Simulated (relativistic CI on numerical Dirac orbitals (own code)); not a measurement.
**Line list: Forbidden lines, Mt⁴¹⁺**

Computed by Dirac-Coulomb-Breit CI, orbitals from a KLI potential per configuration, QED by a radiative potential, unscaled Slater integrals (own radial code, finite nucleus).

Configurations in the expansion (outside the closed core [Kr] 4d10): 4f¹⁴5s²5p⁶, 4f¹⁴5s²5p⁵5d, 4f¹⁴5s²5p⁵5f, 4f¹⁴5s5p⁶5d, 4f¹⁴5s²5p⁵5g, 4f¹⁴5s5p⁶5f, 4f¹⁴5s²5p⁵6s, 4f¹⁴5s5p⁶5g, 4f¹⁴5s²5p⁵6p, 4f¹⁴5s²5p⁵6d, 4f¹⁴5s5p⁶6s, 4f¹³5s²5p⁶5d, 4f¹⁴5s²5p⁵6f, 4f¹⁴5s5p⁶6p, 4f¹⁴5p⁶5d5f, 4f¹⁴5p⁶5d², 4f¹⁴5p⁵5d³, 4f¹⁴5p⁵5d²5f, 4f¹⁴5p⁵5d²5g, 4f¹⁴5p⁵5d²6s, 4f¹⁴5p⁶5f², 4f¹⁴5p⁵5d5f², 4f¹⁴5p⁵5f³, 4f¹⁴5p⁵5f²5g, 4f¹⁴5p⁵5f²6s, 4f¹⁴5p⁶5g², 4f¹⁴5p⁵5d5g², 4f¹⁴5p⁵5f5g², 4f¹⁴5p⁵5g³, 4f¹⁴5p⁵5g²6s. Double excitations out of closed p, d and f shells are left out; levels of such configurations are missing from the list, as are those of other unlisted configurations, and high levels can miss mixing partners. These lack a partner that the ground configuration has and come out too high: 4f¹⁴5s²5p⁵6p, 4f¹⁴5s²5p⁵6d, 4f¹³5s²5p⁶5d, 4f¹⁴5s²5p⁵6f.

| λ vac (nm) | Lower | Upper | Type | A (s⁻¹) | E lower (10³ cm⁻¹) | E upper (10³ cm⁻¹) |
| --- | --- | --- | --- | --- | --- | --- |
| 1.9950 | 4f¹⁴5s²5p⁵5d ³P°1 [3] | 4f¹³5s²5p⁶5d ³F°3 [64] | E2 | 1.48e+08 | 1259.0 | 6271.6 |
| 1.9979 | 4f¹⁴5s²5p⁵5d ³F°4 [6] | 4f¹³5s²5p⁶5d ³H°6 [71] | E2 | 3.14e+08 | 1536.0 | 6541.2 |
| 2.0008 | 4f¹⁴5s²5p⁵5d ³D°2 [5] | 4f¹³5s²5p⁶5d ³G°4 [65] | E2 | 2.12e+08 | 1282.2 | 6280.1 |
| 2.0065 | 4f¹⁴5s²5p⁵5d ³D°3 [8] | 4f¹³5s²5p⁶5d ³G°5 [76] | E2 | 1.86e+08 | 1589.9 | 6573.8 |
| 2.0072 | 4f¹⁴5s²5p⁵5d ³F°3 [4] | 4f¹³5s²5p⁶5d ³H°5 [63] | E2 | 2.98e+08 | 1273.1 | 6255.2 |
| 2.3385 | 4f¹⁴5s5p⁶5d ³D1 [24] | 4f¹⁴5p⁶5d² ³P1 [114] | E2 | 1.70e+09 | 3946.6 | 8222.9 |
| 2.3427 | 4f¹⁴5s5p⁶5d ³D3 [26] | 4f¹⁴5p⁶5d² ³F4 [120] | E2 | 2.29e+09 | 4221.1 | 8489.8 |
| 2.3434 | 4f¹⁴5s5p⁶5d ³D1 [24] | 4f¹⁴5p⁶5d² ³P2 [113] | E2 | 1.19e+09 | 3946.6 | 8213.8 |
| 2.3452 | 4f¹⁴5s5p⁶5d ³D2 [25] | 4f¹⁴5p⁶5d² ¹G4 [115] | E2 | 1.74e+09 | 3963.4 | 8227.4 |
| 2.3527 | 4f¹⁴5s5p⁶5d ³D2 [25] | 4f¹⁴5p⁶5d² ³P2 [113] | E2 | 5.86e+08 | 3963.4 | 8213.8 |
| 2.3582 | 4f¹⁴5s5p⁶5d ³D1 [24] | 4f¹⁴5p⁶5d² ³F3 [112] | E2 | 7.24e+08 | 3946.6 | 8187.0 |
| 2.3677 | 4f¹⁴5s5p⁶5d ³D2 [25] | 4f¹⁴5p⁶5d² ³F3 [112] | E2 | 1.24e+09 | 3963.4 | 8187.0 |
| 2.3700 | 4f¹⁴5s5p⁶5d ¹D2 [27] | 4f¹⁴5p⁶5d² ³F4 [120] | E2 | 1.41e+09 | 4270.4 | 8489.8 |
| 2.4983 | 4f¹⁴5s5p⁶5d ³D2 [25] | 4f¹⁴5p⁶5d² ³P0 [111] | E2 | 2.74e+09 | 3963.4 | 7966.2 |
| 2.4989 | 4f¹⁴5s5p⁶5d ³D3 [26] | 4f¹⁴5p⁶5d² ³P1 [114] | E2 | 1.27e+09 | 4221.1 | 8222.9 |
| 2.5046 | 4f¹⁴5s5p⁶5d ³D3 [26] | 4f¹⁴5p⁶5d² ³P2 [113] | E2 | 1.05e+09 | 4221.1 | 8213.8 |
| 2.5215 | 4f¹⁴5s5p⁶5d ³D3 [26] | 4f¹⁴5p⁶5d² ³F3 [112] | E2 | 7.78e+08 | 4221.1 | 8187.0 |
| 2.5250 | 4f¹⁴5s5p⁶5d ³D1 [24] | 4f¹⁴5p⁶5d² ³F2 [110] | E2 | 8.51e+08 | 3946.6 | 7907.0 |
| 2.5358 | 4f¹⁴5s5p⁶5d ³D2 [25] | 4f¹⁴5p⁶5d² ³F2 [110] | E2 | 1.71e+09 | 3963.4 | 7907.0 |
| 4.3284 | 4f¹⁴5s²5p⁵5d ³F°4 [6] | 4f¹⁴5s²5p⁵6s ³P°2 [22] | E2 | 2.36e+08 | 1536.0 | 3846.3 |

Terms are leading LS components. Brackets give the number of a level in order of energy, since labels repeat. The list gives strong lines, with weight on those to low levels, among the lowest 400 of 5922 levels, so that lines to higher ones, which can be the strongest, are missing. Levels whose partners in the same complex of configurations lie outside the list can be far off, and so can their lines. Rates are taken at the computed energies, electric ones in the length gauge.

At this charge energies of transitions that change n are usually good to better than 1 %, and those within a shell (Δn = 0) to a few per cent.

LS names give the leading component of a level, which can be under half, so a name can repeat, a term be missing and a line seem to break the LS rules.

Time and hardware: the run behind this took 4.9 s of wall time on one thread of Intel Xeon 6975P-C (Granite Rapids). The host was shared with other jobs, which can slow a run.
